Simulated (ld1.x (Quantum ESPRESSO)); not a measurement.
## astatine, RRKJ: configuration errors across variants

ld1.x (Quantum ESPRESSO) 7.5 input, shortened:

```
&input
   title='At', zed=85., rel=2, dft='PZ', iswitch=3,
   config='[Xe] 4f14 5d10 6s1.5 6p5.5', rel_dist='average'
 /
 &inputp
   pseudotype=2, tm=.false., lloc=0,
   nlcc=.false.
 /
3
6P  2  1   5.50   0.00  1.75  1.75  0.0
5D  3  2  10.00   0.00  1.85  1.85  0.0
6S  1  0   1.50   0.00  1.65  1.65  0.0
 &test
   configts(1)='5d10 6s1.5 6p5.5'
 /
```

Open shells are filled in proportion to 2j + 1 (rel_dist='average').

All-electron excitation energies from the reference (eV): (1) 5d10 6s2 6p5 -6.265; (2) 5d10 6s2 6p4 4.651; (3) 5d10 6s2 6p3 23.852; (4) 5d10 6s1 6p6 6.346; (5) 5d10 6s2 6p4.5 -1.788; (6) 5d10 6s2 6p2 52.078; (7) 5d10 6s2 6p1 89.910.

Errors AE − PS in meV (a dash: test not solved or not reliable):

```tsv
change	(1)	(2)	(3)	(4)	(5)	(6)	(7)	bound ghosts
base	+0.1	+0.5	+9.7	+0.1	-0.5	+31	+60	none
wave 5d (bound): rc 1.85 bohr becomes 5d (bound): rc 1.26 bohr	+0.4	+0.5	+9.6	+0.3	-0.3	+31	+60	none
wave 5d (bound): rc 1.85 bohr becomes 5d (bound): rc 1.52 bohr	+0.3	+0.5	+9.6	+0.3	-0.3	+31	+60	none
wave 5d (bound): rc 1.85 bohr becomes 5d (bound): rc 2.04 bohr	0.0	+0.3	+9.7	-0.1	-0.6	+30	+57	none
wave 5d (bound): rc 1.85 bohr becomes 5d (bound): rc 2.24 bohr	-0.3	+0.2	+9.2	-0.4	-0.8	+27	+46	none
wave 5d (bound): rc 1.85 bohr becomes 5d (bound): rc 2.56 bohr	-0.7	-0.1	+5.9	-0.9	-0.9	+13	+5.9	none
wave 5d (bound): rc 1.85 bohr becomes 5d (bound): rc 2.70 bohr	-0.7	-0.4	+3.1	-1.0	-1.0	+2.0	-23	none
```

Give the same row for: wave 5d (bound): rc 1.85 bohr becomes 5d (bound): rc 1.78 bohr.

+0.2, +0.5, +9.7, +0.2, -0.4, +31, +60; bound ghosts: none.

Time and hardware: 8 timed runs behind this took 1.8 to 1.9 s of wall time each (median 1.9 s), on one thread (processor not recorded).
